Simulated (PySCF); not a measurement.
Orbital gap (eV) of eight silicon and germanium compounds: PBE beside CAM-B3LYP, computed with PySCF for isolated molecules in the bases named; differences from unrounded values. The eight are the first of their class met in an unordered collection, after screening for sound electronic states; none was chosen by its value. Each molecule has one DFT geometry for both levels.

| molecule | basis | CAM-B3LYP | PBE | difference |
|---|---|---|---|---|
| C3H6OSi2, SMILES O=C[Si@H]1C=C[SiH2]1 | def2-TZVP | 7.64 | 2.65 | -5.00 |
| CH₈FNSi₂, SMILES [Si@H](F)([SiH2]C)N | def2-TZVP | 10.15 | … | … |
| ClF₂H₃SSi₂, SMILES F[SiH](F)S[SiH2]Cl | def2-TZVP | 10.13 | 5.64 | -4.49 |
| C2H4ClNSi, SMILES C(#N)C[SiH2]Cl | def2-TZVP | 11.09 | 6.50 | -4.60 |
| C₃H₄ClNSi, SMILES Cl[Si@@H]1C=CN=C1 | def2-TZVP | 7.51 | 2.59 | -4.92 |
| C3H9ClOSi, SMILES C(CCO)[SiH2]Cl | def2-TZVP | 10.77 | 5.81 | -4.95 |
| silylmethoxysilane (CH₈OSi₂), SMILES [SiH3]CO[SiH3] | def2-TZVP | 10.07 | … | … |
| C₃H₆Cl₂Si, SMILES C/C=C/[SiH](Cl)Cl | def2-TZVP | 9.63 | … | … |

Problem. Fill in the missing entries. (An estimate is asked for; the answer gives what the named calculation found.)

Solution. 
- C₃H₆Cl₂Si, SMILES C/C=C/[SiH](Cl)Cl, PBE: 5.06
- C₃H₆Cl₂Si, SMILES C/C=C/[SiH](Cl)Cl, difference: -4.58
- CH₈FNSi₂, SMILES [Si@H](F)([SiH2]C)N, PBE: 5.68
- CH₈FNSi₂, SMILES [Si@H](F)([SiH2]C)N, difference: -4.47
- silylmethoxysilane (CH₈OSi₂), SMILES [SiH3]CO[SiH3], PBE: 5.42
- silylmethoxysilane (CH₈OSi₂), SMILES [SiH3]CO[SiH3], difference: -4.65

PBE lies below CAM-B3LYP in 8 and above it in 0 of the eight; the mean signed difference is -4.71 and the largest -5.00 eV.
